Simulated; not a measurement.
The numbers below are computed, except where a source is named.
Correlation energies from several functionals, in hartree. Species: Re+ [Xe] 4f14 5d5 6s1; Ac2+ [Rn] 7s1; Ba+ [Xe] 6s1. Code: a radial shooting solver on a logarithmic mesh with Libxc functionals. Model: non-relativistic Kohn-Sham, exchange-only PBE, spin-polarised, spherical densities, point nucleus. Every spin shell is full or empty, so the densities are truly spherical. Functionals are evaluated on that one density, not self-consistently.

| functional | Re+ | Ac2+ | Ba+ |
|---|---|---|---|
| PW92 | -7.6066 | -9.2106 | -5.3185 |
| VWN5 | -7.6389 | -9.2470 | -5.3411 |
| PZ | -7.6060 | -9.2217 | -5.3191 |
| PBE | -4.4425 | -5.4361 | -2.9845 |
| P86 | -4.9915 | -6.1139 | -3.3899 |
| PW91 | -4.7726 | -5.8324 | -3.2241 |
| AM05 | -7.1633 | -8.6935 | -4.9625 |
| revTPSS | -4.4718 | -5.4757 | -3.0194 |
| Tao-Mo | -4.3374 | -5.3191 | -2.8868 |

Timing: 3 timed runs behind this needed 0.34 to 0.45 s of wall time each, on one thread (processor not recorded).
